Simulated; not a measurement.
# Reading a saddle point

A first-order saddle point of GeH₄Cl, doublet, PBE0-D4/def2-TZVP, with one imaginary mode of 682i cm⁻¹:

```xyz
6
angstrom
Cl -0.9454 -1.1710 0.0048
Ge 0.5164 0.6397 -0.0029
H -1.9564 -2.4229 0.0109
H 0.7743 0.9958 -1.4719
H -0.1834 1.7777 0.7497
H 1.7946 0.1809 0.7093
```

Basis: def2-TZVPP and def2-QZVPP; cores frozen in the correlated methods; orbitals are unrestricted. Filled d shells of the heavier atoms are correlated. The def2 sets are not built for correlating such inner shells, so the correlated values are less sure here. Extrapolation: Hartree–Fock as exp(−7.88 √X), correlation as X^−2.97.

Q: Which contacts change along the imaginary mode, and what lies on either side? (Judge from chemistry; the calculation decides.)

A: Computed: The step is GeH₃Cl ([Cl][GeH3]) + H → GeH₃ + HCl, with the molecules in contact on both sides. Shortening one way: Cl1–H3; lengthening the same way: Cl1–Ge2.
```csv
pair,one side (Å),saddle (Å),other side (Å)
Cl1–H3,3.45,1.61,1.28
Cl1–Ge2,2.15,2.33,3.89
```

Q: Which side is lower, and how far does the saddle lie above each? (To be estimated.)

A: Computed: The side with Cl1–H3 short is lower by 7.33 kcal/mol; the saddle lies 20.32 kcal/mol above it and 13.00 kcal/mol above the other (CCSD(T) at an estimated basis limit (MP2 extrapolated from triple and quadruple zeta, plus CCSD(T) − MP2 in triple zeta); electronic energies).

T1 diagnostic: at most 0.017. ⟨S²⟩ of the unrestricted Hartree–Fock references: 0.75 to 0.80 (a pure state has 0.75). The end structure is not quite a true minimum (one mode of 41i cm⁻¹).

Radical steps of this kind take place in plasma deposition and etching.

Labels in which every atom is bracketed show which atoms are joined, not bond orders.

For scale, one of the runs: CCSD(T)/def2-TZVPP, 146 basis functions (an equivalent command: `dft run in.yaml --threads 4`). Time: 34 s of wall clock on 4 CPU threads; the host was shared. Peak host memory: 2 GiB.
